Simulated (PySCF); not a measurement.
Geometry (Å), X unknown:
| atom | x | y | z |
| --- | --- | --- | --- |
| X1 | -0.05 | -0.02 | -1.60 |
| C2 | 0.03 | 0.00 | 0.13 |
| C3 | 0.09 | 0.01 | 1.59 |
| H4 | 0.65 | 0.88 | 1.96 |
| H5 | -0.93 | 0.06 | 2.02 |
| H6 | 0.58 | -0.90 | 1.98 |
| F7 | 1.74 | -0.07 | -2.13 |
| F8 | -0.96 | 1.57 | -2.01 |
| F9 | -1.01 | -1.59 | -1.97 |

Total charge 0, multiplicity 1, PBE0-D3(BJ)/def2-SVP geometry.

GIAO shieldings of the other atoms, PBE0, x2c-TZVPall-2c with free s on X and pcSseg-1 elsewhere, two-component X2C with screened spin–orbit coupling, gas phase (PySCF).

| atoms | spin-free (ppm) | with spin–orbit (ppm) |
| --- | --- | --- |
| F7/F8/F9 | 134.8 | 150.3 |
| C2 | -110.5 | -161.4 |
| C3 | 149.4 | 151.8 |
| H4/H5/H6 | 29.01 | 25.14 |

The difference holds spin–orbit coupling and the nuclei's own spin-dependent field terms, which count from fluorine on.

What is X, and roughly what is its own shielding with spin–orbit coupling?

## Answers

X is tungsten (W); σ = 4058 ppm at X1. The compound is SMILES C[C]#[W]([F])([F])[F], C2H3F3W.

Timing: of two timed runs behind this (inputs of 9 atoms), the shorter took 92 s of wall time and the longer 6.8 min, on one thread of Arm Neoverse V2. The hosts were shared with other jobs.
